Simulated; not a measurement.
All-electron atom: Ne X in 2s1 (not the ground configuration). All-electron calculation, scalar-relativistic Kohn-Sham, OLYP, spin-polarised, spherical densities, finite nucleus; open shells are filled with parallel spins first; Fermi nuclear charge, rms radius 3.0055 fm. Program: a radial shooting solver on a logarithmic mesh with Libxc functionals.

Normalised radial functions P(r) = r R(r), r in bohr:

r          2s up
0.013     0.2581
0.01431   0.2802
0.01562   0.3017
0.0172    0.3265
0.01893   0.3528
0.02083   0.3804
0.02293   0.4093
0.02525   0.4393
0.02779   0.4703
0.03059   0.5018
0.0334    0.5310
0.03677   0.5627
0.04047   0.5937
0.04455   0.6233
0.04904   0.6508
0.05398   0.6751
0.05942   0.6952
0.06541   0.7099
0.07142   0.7173
0.07862   0.7175
0.08654   0.7077
0.09526   0.6864
0.1049    0.6518
0.1154    0.6023
0.1271    0.5363
0.1399    0.4527
0.1527    0.3597
0.1681    0.2404
0.1851    0.1029
0.2037   -0.0511
0.2242   -0.2191
0.2468   -0.3972
0.2717   -0.5806
0.2991   -0.7638
0.3266   -0.9249
0.3595   -1.0836
0.3957   -1.2168
0.4356   -1.3171
0.4794   -1.3775
0.5278   -1.3928
0.5809   -1.3609
0.6395   -1.2834
0.6983   -1.1776
0.7686   -1.0335
0.8461   -0.8717
0.9314   -0.7053
1.025    -0.5460
1.128    -0.4028
1.242    -0.2817
1.367    -0.1857
1.493    -0.1197
1.644    -0.0692
1.809    -0.0371
1.991    -0.0182

2s up: eigenvalue -328.82 eV, 1 radial node at r = 0.198 bohr, <r> = 0.594 bohr, 90 % of the charge inside 0.903 bohr.

Run time: the calculation behind this took 0.07 s of wall time on one thread of Intel Xeon Platinum 8259CL. The host was shared with other jobs.
